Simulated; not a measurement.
Results of a calculation; reference values are marked as such.
All-electron atom: Tm10+ in [Kr] 4d10 4f11 5s2. Code: a radial shooting solver on a logarithmic mesh with Libxc functionals. Model: Dirac Kohn-Sham, PBE, spin-unpolarised, spherical densities, finite nucleus; open shells fill j = l - 1/2 first; Fermi nuclear charge, rms radius 5.2256 fm.

Radial electron density D(r) = 4 pi r^2 rho(r):

| r (bohr) | D(r) (e/bohr) |
|---|---|
| 0.0009576 | 5.372 |
| 0.001247 | 8.152 |
| 0.001637 | 12.36 |
| 0.002131 | 18.23 |
| 0.002797 | 26.60 |
| 0.003642 | 37.35 |
| 0.004781 | 51.08 |
| 0.006225 | 66.11 |
| 0.008171 | 81.15 |
| 0.01073 | 92.28 |
| 0.01397 | 96.01 |
| 0.01833 | 91.99 |
| 0.02387 | 85.64 |
| 0.03133 | 86.97 |
| 0.0408 | 101.7 |
| 0.05355 | 120.5 |
| 0.06973 | 121.2 |
| 0.09153 | 102.6 |
| 0.1201 | 95.60 |
| 0.1564 | 109.3 |
| 0.2053 | 101.7 |
| 0.2674 | 65.64 |
| 0.3509 | 52.99 |
| 0.457 | 62.19 |
| 0.5998 | 49.85 |
| 0.781 | 25.91 |
| 1.025 | 10.58 |
| 1.346 | 3.474 |
| 1.752 | 0.6762 |
| 2.3 | 0.04864 |
| 2.995 | 0.001093 |

D(r) has 4 maxima, at r = 0.0139, 0.0618, 0.172, 0.468 bohr, and minima at 0.0267, 0.112, 0.332 bohr, inside which lie 2.01, 11.13, 29.76 electrons.

The calculation behind this took 0.14 s of wall time on one thread (processor not recorded).
